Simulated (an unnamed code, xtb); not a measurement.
A geometry optimisation of C2H6AlFS with r2SCAN-D4/def2-SVP

The starting geometry of this gas-phase singlet was built from a drawn formula by distance geometry and a force field; its bonds are those of `F[CH2][AlH][CH2]S`.

```yaml
atoms:
  - { symbol: C, position_ang: [-1.0866, 1.1425, -0.0485] }
  - { symbol: C, position_ang: [-0.2589, -1.6816, -1.8840] }
  - { symbol: Al, position_ang: [-1.4872, -0.6982, -0.5728] }
  - { symbol: F, position_ang: [-0.8671, 1.2799, 1.3095] }
  - { symbol: S, position_ang: [1.4015, -1.7410, -1.1490] }
  - { symbol: H, position_ang: [-0.1630, 1.4867, -0.5480] }
  - { symbol: H, position_ang: [-1.9357, 1.8154, -0.3111] }
  - { symbol: H, position_ang: [-2.7793, -1.4757, 0.0053] }
  - { symbol: H, position_ang: [-0.2877, -1.1100, -2.8375] }
  - { symbol: H, position_ang: [-0.6902, -2.6813, -2.0171] }
  - { symbol: H, position_ang: [1.9011, -2.3934, -2.3019] }
```

Q: Where would you expect an optimisation with r2SCAN-D4/def2-SVP to take it?

A: It keeps its bonds, and is `F[CH2][AlH][CH2]S`.

The energy falls by 0.32 eV over 32 steps:

| step | E − E(last) (eV) |
| --- | --- |
| 1 | 0.324 |
| 4 | 0.072 |
| 8 | 0.041 |
| 11 | 0.028 |
| 15 | 0.020 |
| 18 | 0.012 |
| 22 | 0.004 |
| 25 | 0.001 |
| 29 | 0.000 |
| 32 | 0.000 |

Final geometry (Å):

```yaml
atoms:
  - { symbol: C, position_ang: [-0.8831, 1.0012, 0.1241] }
  - { symbol: C, position_ang: [-0.3722, -1.7839, -1.7640] }
  - { symbol: Al, position_ang: [-1.5453, -0.7257, -0.5837] }
  - { symbol: F, position_ang: [-1.8449, 1.6092, 0.9414] }
  - { symbol: S, position_ang: [1.2191, -0.9282, -1.9966] }
  - { symbol: H, position_ang: [0.0519, 0.8796, 0.7091] }
  - { symbol: H, position_ang: [-0.6133, 1.7066, -0.6888] }
  - { symbol: H, position_ang: [-2.9918, -1.2721, -0.2249] }
  - { symbol: H, position_ang: [-0.8835, -1.9420, -2.7325] }
  - { symbol: H, position_ang: [-0.2234, -2.7871, -1.3218] }
  - { symbol: H, position_ang: [1.8333, -1.8144, -2.8171] }
```

From the same start GFN2-xTB ends elsewhere, differing in Al3–F4 (1.99 against 2.80 Å here), Al3–S5 (2.47 against 3.11 Å here).

The end wasn't checked by frequencies. Run with the unnamed code, 110 s on 2 threads of Intel(R) Xeon(R) Platinum 8259CL CPU @ 2.50GHz (Skylake/Cascade Lake), with other jobs on the host.
